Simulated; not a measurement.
Reaction (redistribution): `[SiH3][CH]1[AlH][SiH2]1` + `[CH3][Al]([F])[F]` → `[F][Al]([F])[SiH3]` + `C[CH]1[AlH][SiH2]1`

Program: an electronic-structure code. Geometries: PBE0-D4/def2-TZVP. ΔE: electronic, gas phase. CCSD(T)/CBS adds triple-zeta CCSD(T) − MP2 to the extrapolated MP2 energy (def2 sets, frozen cores). Functionals use def2-TZVPP. Close contacts that the SMILES don't draw, and that count in the energies: H···Al 1.90 Å in `[SiH3][CH]1[AlH][SiH2]1`.

CCSD(T)/CBS gives +108.0 kJ/mol.

Problem. Another level gave +91.7 kJ/mol. Which?
A. BLYP-D4/def2-TZVPP
B. r2SCAN/def2-TZVPP
C. LC-ωPBE/def2-TZVPP
D. PBE0-D4/def2-TZVPP

Solution. A. BLYP-D4 91.7, PBE0-D4 103.2, r2SCAN 112.9, LC-ωPBE 107.3 kJ/mol.

Largest T1 diagnostic among the species: 0.014.

The D4 term adds +6.6 kJ/mol with B3LYP and +3.2 kJ/mol with PBE0; it sums over pairs of atoms, weighted by their polarisabilities, and B3LYP, whose exchange is more repulsive, gets the larger term. From BLYP to BHLYP (50 % exact exchange), in def2-TZVPP and without D4, ΔE moves by +11.1 kJ/mol.

B3LYP here is the variant with VWN-RPA as its local correlation; programs differ in this.

CCSD(T)/CBS has its own doubt, a few kJ/mol and more with outer-core shells, so smaller differences from it don't rank the levels.

Wall times of runs on species here (7 to 11 atoms): BLYP-D4/def2-TZVPP single point (4 runs), 1.4 to 4.5 s each; LC-wPBE/def2-TZVPP single point (2 runs), 4.5 to 5.5 s each; PBE0-D4/def2-TZVP relaxation (4 runs), 16 to 49 s each; CCSD(T)/def2-TZVPP single point (4 runs), 32 s to 11 min each. They ran on 2 threads of Arm Neoverse V1 (where recorded). Some hosts were shared, and the program was a development build.
